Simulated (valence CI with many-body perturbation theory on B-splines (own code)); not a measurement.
## Which ion has this spectrum?

A relativistic CI+MBPT calculation for an atom or ion with 34 electrons gives these levels (Ry):

| J | Parity | E | g |
| --- | --- | --- | --- |
| 2 | even | 0.000 | 1.32 |
| 0 | even | 1.134 |  |
| 2 | odd | 21.058 | 1.04 |
| 0 | odd | 21.453 |  |
| 1 | odd | 21.576 | 1.08 |
| 3 | odd | 21.596 | 1.07 |
| 4 | odd | 32.054 | 1.24 |
| 2 | odd | 32.695 | 1.21 |
| 3 | odd | 33.925 | 1.22 |
| 1 | odd | 34.445 | 1.07 |
| 2 | even | 42.539 | 0.77 |
| 0 | even | 43.759 |  |
| 3 | even | 53.932 | 1.06 |
| 4 | even | 54.144 | 1.03 |

The energies are calculated, and their last digits are not significant.

**Question.** Which is it?
A. Mt75+
B. Cn78+
C. Bh73+
D. Sg72+

**Answer.** A. Mt75+, ground level (4s^2 4p1/2^2 4p3/2^2) J=2.

The run behind this took 12 min on one thread of Intel Xeon at 2.3 GHz. The host was shared, so the time is rough.
